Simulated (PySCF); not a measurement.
Isomers of CH8N2Si. Isolated molecules, 0 K electronic values unless said otherwise. One relaxed conformer stands for each flexible species; it need not be the lowest. Strings in code marks are SMILES.

The HOMO–LUMO gap from two functionals at the same geometries (B3LYP-D3(BJ)/def2-TZVP), both in PySCF: PBE-D3(BJ)/def2-TZVP and B3LYP-D3(BJ)/def2-TZVP. B3LYP has the VWN-RPA correlation part, as in Gaussian. 

```
species          PBE-D3(BJ)/def2-TZVP (eV)
---------------  -------------------------
`CN[SiH2]N`                           5.35
`C(N)([SiH3])N`                       5.17
`NC[SiH2]N`                           4.68
`N([SiH3])CN`                         4.99
```

### Question
What does B3LYP-D3(BJ)/def2-TZVP give for each?

### Answer

- `CN[SiH2]N`: 7.01
- `C(N)([SiH3])N`: 6.91
- `NC[SiH2]N`: 6.36
- `N([SiH3])CN`: 6.71
Over these rows, drawn at random from the members with no instability flagged (it was tested for open shells, ions and some series alone), PBE minus B3LYP-D3(BJ): mean -1.70 eV, from -1.75 eV to -1.66 eV.
